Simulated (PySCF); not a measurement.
PySCF input file for Si(Cl)(H)(SH)2 (ClH₃S₂Si), SMILES S[SiH](S)Cl, ωB97X/def2-TZVP. Geometry optimised at PBE-D3(BJ)/def2-SVP. Other conformers were not sampled.

```python
import numpy as np
from pyscf import gto, scf, dft, lo
from pyscf.data import radii
from pyscf.prop.polarizability import rks as pol

mol = gto.M(
    atom='''
    Si    0.19730256    0.09944756   -0.47914331
    S    -0.94698288    1.70949943    0.37204515
    S    -0.96372716   -1.68970276   -0.72517402
    Cl    1.79388536   -0.11704620    0.83386672
    H     0.74308526    0.37617257   -1.84463011
    H    -1.96925148    1.54674450   -0.51686444
    H    -1.46076039   -1.64214433    0.54382886
    ''',
    basis='def2-TZVP',
    charge=0,
    spin=0,
    max_memory=1600,
    verbose=4,
)
mf = dft.RKS(mol, xc='wb97x').density_fit(auxbasis='def2-universal-jkfit')
mf.grids.level = 3
mf.conv_tol = 1e-10
mf.max_cycle = 100
mf.kernel()
mf.analyze()

# [left out here: the lines that compute and print the populations, bond orders and multipoles]
```

It prints:

```
[...]
MO #51  energy= 0.365272485034085  occ= 0
MO #52  energy= 0.385774622308761  occ= 0
MO #53  energy= 0.3973465545118    occ= 0
MO #54  energy= 0.400638065096404  occ= 0
MO #55  energy= 0.419375592922137  occ= 0
MO #56  energy= 0.429311984338593  occ= 0
MO #57  energy= 0.46764902788352   occ= 0
MO #58  energy= 0.483422915357524  occ= 0
MO #59  energy= 0.492298849945033  occ= 0
MO #60  energy= 0.504551411431289  occ= 0
MO #61  energy= 0.512315807339151  occ= 0
MO #62  energy= 0.553934876611123  occ= 0
MO #63  energy= 0.559313248948699  occ= 0
MO #64  energy= 0.572790729871844  occ= 0
MO #65  energy= 0.586743962344163  occ= 0
MO #66  energy= 0.604896028764003  occ= 0
MO #67  energy= 0.636915852148104  occ= 0
MO #68  energy= 0.655662997825874  occ= 0
MO #69  energy= 0.68369214154915   occ= 0
MO #70  energy= 0.701601787698275  occ= 0
MO #71  energy= 0.718468944921964  occ= 0
MO #72  energy= 0.735250139128026  occ= 0
MO #73  energy= 0.762041581937886  occ= 0
MO #74  energy= 0.767992663828431  occ= 0
MO #75  energy= 0.79675835087798   occ= 0
MO #76  energy= 0.903849665364117  occ= 0
MO #77  energy= 0.928780473689518  occ= 0
MO #78  energy= 1.03889191319984   occ= 0
MO #79  energy= 1.060500222622     occ= 0
MO #80  energy= 1.08940688220454   occ= 0
MO #81  energy= 1.10481091956298   occ= 0
MO #82  energy= 1.11273055349699   occ= 0
MO #83  energy= 1.17384985213478   occ= 0
MO #84  energy= 1.22777500444878   occ= 0
MO #85  energy= 1.25364023627373   occ= 0
MO #86  energy= 1.29372018844865   occ= 0
MO #87  energy= 1.30235550350508   occ= 0
MO #88  energy= 1.31374726472418   occ= 0
MO #89  energy= 1.3362349795175    occ= 0
MO #90  energy= 1.33944391781879   occ= 0
MO #91  energy= 1.46365211793443   occ= 0
MO #92  energy= 1.46797923567397   occ= 0
MO #93  energy= 1.48611841739238   occ= 0
MO #94  energy= 1.51034666666121   occ= 0
MO #95  energy= 1.52090514622382   occ= 0
MO #96  energy= 1.56942843873095   occ= 0
MO #97  energy= 1.57817564033703   occ= 0
MO #98  energy= 1.59072295006642   occ= 0
MO #99  energy= 1.60717904736783   occ= 0
MO #100 energy= 1.61835630092405   occ= 0
MO #101 energy= 1.63173444073709   occ= 0
MO #102 energy= 1.65234259696019   occ= 0
MO #103 energy= 1.66280685101979   occ= 0
MO #104 energy= 1.67202968952792   occ= 0
MO #105 energy= 1.68574140409594   occ= 0
MO #106 energy= 1.74458661644707   occ= 0
MO #107 energy= 1.76315112847258   occ= 0
MO #108 energy= 1.79249245436412   occ= 0
MO #109 energy= 1.81311108095655   occ= 0
MO #110 energy= 1.84496566282939   occ= 0
MO #111 energy= 1.85397825621167   occ= 0
MO #112 energy= 1.87076080260706   occ= 0
MO #113 energy= 1.87861074343328   occ= 0
MO #114 energy= 1.91062243853951   occ= 0
MO #115 energy= 1.93611884828471   occ= 0
MO #116 energy= 1.94232354442929   occ= 0
MO #117 energy= 1.95134915673572   occ= 0
MO #118 energy= 1.95879122608711   occ= 0
MO #119 energy= 1.97436564795001   occ= 0
MO #120 energy= 1.99561838154674   occ= 0
MO #121 energy= 2.00570380739177   occ= 0
MO #122 energy= 2.02985946934406   occ= 0
MO #123 energy= 2.09166479035291   occ= 0
MO #124 energy= 2.10069948010825   occ= 0
MO #125 energy= 2.14587409555462   occ= 0
MO #126 energy= 2.17603038236936   occ= 0
MO #127 energy= 2.18571623672771   occ= 0
MO #128 energy= 2.199869433138     occ= 0
MO #129 energy= 2.23182739001551   occ= 0
MO #130 energy= 2.23941303410216   occ= 0
MO #131 energy= 2.26413719359106   occ= 0
MO #132 energy= 2.28935999388349   occ= 0
MO #133 energy= 2.30183536290846   occ= 0
MO #134 energy= 2.33403085664717   occ= 0
MO #135 energy= 2.3495339692236    occ= 0
MO #136 energy= 2.36742504427027   occ= 0
MO #137 energy= 2.37788892849811   occ= 0
MO #138 energy= 2.39769633831807   occ= 0
MO #139 energy= 2.4238072778905    occ= 0
MO #140 energy= 2.46590967544943   occ= 0
MO #141 energy= 2.50389369702776   occ= 0
MO #142 energy= 2.62465386923559   occ= 0
MO #143 energy= 2.63826101505766   occ= 0
MO #144 energy= 2.68655445417045   occ= 0
MO #145 energy= 2.69710853984075   occ= 0
MO #146 energy= 2.76522679598872   occ= 0
MO #147 energy= 2.87424556931188   occ= 0
MO #148 energy= 2.98399431172832   occ= 0
MO #149 energy= 3.00234687602284   occ= 0
MO #150 energy= 3.04765418614987   occ= 0
MO #151 energy= 6.23574790578924   occ= 0
MO #152 energy= 6.3292630906911    occ= 0
MO #153 energy= 6.35934547931343   occ= 0
MO #154 energy= 8.95599734709638   occ= 0
MO #155 energy= 8.96085270402302   occ= 0
MO #156 energy= 9.02861314094699   occ= 0
MO #157 energy= 9.04471584418111   occ= 0
MO #158 energy= 9.1141827839352    occ= 0
MO #159 energy= 9.28966531766694   occ= 0
MO #160 energy= 10.7083063125911   occ= 0
MO #161 energy= 10.8362536979731   occ= 0
MO #162 energy= 10.8444394101402   occ= 0
MO #163 energy= 11.335601616059    occ= 0
MO #164 energy= 18.6988021345142   occ= 0
MO #165 energy= 18.8044673450816   occ= 0
MO #166 energy= 24.9691652353327   occ= 0
 ** Mulliken pop on meta-lowdin orthogonal AOs  **
 ** Mulliken pop  **
pop of  0 Si 1s           1.99999
pop of  0 Si 2s           1.99972
pop of  0 Si 3s           1.02658
pop of  0 Si 4s           0.00631
pop of  0 Si 5s           0.00020
pop of  0 Si 2px          1.99987
pop of  0 Si 2py          1.99988
pop of  0 Si 2pz          1.99988
pop of  0 Si 3px          0.64961
pop of  0 Si 3py          0.68166
pop of  0 Si 3pz          0.77031
pop of  0 Si 4px          0.01223
pop of  0 Si 4py          0.01421
pop of  0 Si 4pz          0.01311
pop of  0 Si 5px          0.00058
pop of  0 Si 5py          0.00045
pop of  0 Si 5pz          0.00062
pop of  0 Si 6px          0.00003
pop of  0 Si 6py          0.00003
pop of  0 Si 6pz          0.00004
pop of  0 Si 3dxy         0.01531
pop of  0 Si 3dyz         0.00858
pop of  0 Si 3dz^2        0.01523
pop of  0 Si 3dxz         0.01420
pop of  0 Si 3dx2-y2      0.01584
pop of  0 Si 4dxy         0.00208
pop of  0 Si 4dyz         0.00137
pop of  0 Si 4dz^2        0.00230
pop of  0 Si 4dxz         0.00325
pop of  0 Si 4dx2-y2      0.00199
pop of  0 Si 4f-3         0.00102
pop of  0 Si 4f-2         0.00140
pop of  0 Si 4f-1         0.00050
pop of  0 Si 4f+0         0.00107
pop of  0 Si 4f+1         0.00155
pop of  0 Si 4f+2         0.00048
pop of  0 Si 4f+3         0.00141
pop of  1 S 1s            1.99999
pop of  1 S 2s            1.99972
pop of  1 S 3s            1.71367
pop of  1 S 4s            0.00208
pop of  1 S 5s            0.00018
pop of  1 S 2px           1.99987
pop of  1 S 2py           1.99990
pop of  1 S 2pz           1.99990
pop of  1 S 3px           1.28056
pop of  1 S 3py           1.63829
pop of  1 S 3pz           1.59509
pop of  1 S 4px           0.00913
pop of  1 S 4py           0.00270
pop of  1 S 4pz           0.00312
pop of  1 S 5px           0.00029
pop of  1 S 5py           0.00044
pop of  1 S 5pz           0.00038
pop of  1 S 6px           0.00029
pop of  1 S 6py           0.00020
pop of  1 S 6pz           0.00020
pop of  1 S 3dxy          0.00620
pop of  1 S 3dyz          0.00860
pop of  1 S 3dz^2         0.00454
pop of  1 S 3dxz          0.01096
pop of  1 S 3dx2-y2       0.00463
pop of  1 S 4dxy          0.00016
pop of  1 S 4dyz          0.00053
pop of  1 S 4dz^2         0.00028
pop of  1 S 4dxz          0.00046
pop of  1 S 4dx2-y2       0.00068
pop of  1 S 4f-3          0.00023
pop of  1 S 4f-2          0.00045
pop of  1 S 4f-1          0.00025
pop of  1 S 4f+0          0.00036
pop of  1 S 4f+1          0.00024
pop of  1 S 4f+2          0.00020
pop of  1 S 4f+3          0.00062
pop of  2 S 1s            1.99999
pop of  2 S 2s            1.99972
pop of  2 S 3s            1.70874
pop of  2 S 4s            0.00197
pop of  2 S 5s            0.00019
pop of  2 S 2px           1.99990
pop of  2 S 2py           1.99990
pop of  2 S 2pz           1.99988
pop of  2 S 3px           1.61187
pop of  2 S 3py           1.57308
pop of  2 S 3pz           1.33548
pop of  2 S 4px           0.00483
pop of  2 S 4py           0.00319
pop of  2 S 4pz           0.00633
pop of  2 S 5px           0.00034
pop of  2 S 5py           0.00055
pop of  2 S 5pz           0.00026
pop of  2 S 6px           0.00023
pop of  2 S 6py           0.00024
pop of  2 S 6pz           0.00023
pop of  2 S 3dxy          0.00884
pop of  2 S 3dyz          0.00402
pop of  2 S 3dz^2         0.01165
pop of  2 S 3dxz          0.00449
pop of  2 S 3dx2-y2       0.00480
pop of  2 S 4dxy          0.00033
pop of  2 S 4dyz          0.00043
pop of  2 S 4dz^2         0.00028
pop of  2 S 4dxz          0.00044
pop of  2 S 4dx2-y2       0.00059
pop of  2 S 4f-3          0.00047
pop of  2 S 4f-2          0.00025
pop of  2 S 4f-1          0.00013
pop of  2 S 4f+0          0.00012
pop of  2 S 4f+1          0.00054
pop of  2 S 4f+2          0.00010
pop of  2 S 4f+3          0.00077
pop of  3 Cl 1s           1.99999
pop of  3 Cl 2s           1.99974
pop of  3 Cl 3s           1.85667
pop of  3 Cl 4s           0.00141
pop of  3 Cl 5s           0.00018
pop of  3 Cl 2px          1.99992
pop of  3 Cl 2py          1.99993
pop of  3 Cl 2pz          1.99992
pop of  3 Cl 3px          1.70260
pop of  3 Cl 3py          1.92671
pop of  3 Cl 3pz          1.78072
pop of  3 Cl 4px          0.00231
pop of  3 Cl 4py          0.00187
pop of  3 Cl 4pz          0.00226
pop of  3 Cl 5px          0.00043
pop of  3 Cl 5py          0.00012
pop of  3 Cl 5pz          0.00036
pop of  3 Cl 6px          0.00016
pop of  3 Cl 6py          0.00014
pop of  3 Cl 6pz          0.00016
pop of  3 Cl 3dxy         0.00243
pop of  3 Cl 3dyz         0.00166
pop of  3 Cl 3dz^2        0.00259
pop of  3 Cl 3dxz         0.00969
pop of  3 Cl 3dx2-y2      0.00450
pop of  3 Cl 4dxy         0.00028
pop of  3 Cl 4dyz         0.00023
pop of  3 Cl 4dz^2        0.00035
pop of  3 Cl 4dxz         0.00051
pop of  3 Cl 4dx2-y2      0.00034
pop of  3 Cl 4f-3         0.00014
pop of  3 Cl 4f-2         0.00025
pop of  3 Cl 4f-1         0.00004
pop of  3 Cl 4f+0         0.00020
pop of  3 Cl 4f+1         0.00045
pop of  3 Cl 4f+2         0.00054
pop of  3 Cl 4f+3         0.00020
pop of  4 H 1s            1.08199
pop of  4 H 2s            0.00427
pop of  4 H 3s            0.00117
pop of  4 H 2px           0.00094
pop of  4 H 2py           0.00038
pop of  4 H 2pz           0.00413
pop of  5 H 1s            0.87370
pop of  5 H 2s            0.00747
pop of  5 H 3s            0.00117
pop of  5 H 2px           0.00287
pop of  5 H 2py           0.00060
pop of  5 H 2pz           0.00220
pop of  6 H 1s            0.87096
pop of  6 H 2s            0.00797
pop of  6 H 3s            0.00128
pop of  6 H 2px           0.00120
pop of  6 H 2py           0.00047
pop of  6 H 2pz           0.00384
 [note: PySCF takes these on meta-Lowdin orbitals]
 ** Mulliken atomic charges  **
charge of    0Si =      0.73712
charge of    1S =     -0.28538
charge of    2S =     -0.28516
charge of    3Cl =     -0.29998
charge of    4H =     -0.09288
charge of    5H =      0.11199
charge of    6H =      0.11429
Dipole moment(X, Y, Z, Debye): -1.35715,  0.05790, -0.61394
Mulliken charges [ 0.4143 -0.2662 -0.2772 -0.215   0.0007  0.169   0.1744] spin [0. 0. 0. 0. 0. 0. 0.]
lowdin charges [-0.5679  0.1344  0.1392  0.206  -0.0357  0.0613  0.0627] spin [0. 0. 0. 0. 0. 0. 0.]
meta_lowdin charges [ 0.7371 -0.2854 -0.2852 -0.3    -0.0929  0.112   0.1143] spin [0. 0. 0. 0. 0. 0. 0.]
IAO charges [ 0.8365 -0.2986 -0.3001 -0.3242 -0.1258  0.1047  0.1076] spin [0. 0. 0. 0. 0. 0. 0.]
bond order Si1-S2: Mayer 1.180, Wiberg (Lowdin) 1.639
bond order Si1-S3: Mayer 1.191, Wiberg (Lowdin) 1.661
bond order Si1-Cl4: Mayer 1.166, Wiberg (Lowdin) 1.806
bond order Si1-H5: Mayer 0.937, Wiberg (Lowdin) 0.939
bond order S2-H6: Mayer 0.939, Wiberg (Lowdin) 1.003
bond order S3-H7: Mayer 0.939, Wiberg (Lowdin) 1.005
dipole / D [-1.3572  0.0579 -0.6139] traceless quadrupole (Buckingham) / D A [[ 2.1582 -0.3305 -1.1895]
 [-0.3305 -3.2425 -3.7791]
 [-1.1895 -3.7791  1.0843]]
ESP charges [ 0.0441 -0.2047 -0.2038 -0.0691  0.07    0.1811  0.1823]
Isotropic polarizability 73.0028074476
Polarizability anisotropy 12.9298697526
 [note: PySCF takes this from the diagonal elements only; the off-diagonal ones (xz 4.61, yz 6.28 bohr^3) make the full, rotation-invariant anisotropy larger]
```

The calculation finished and met its thresholds.
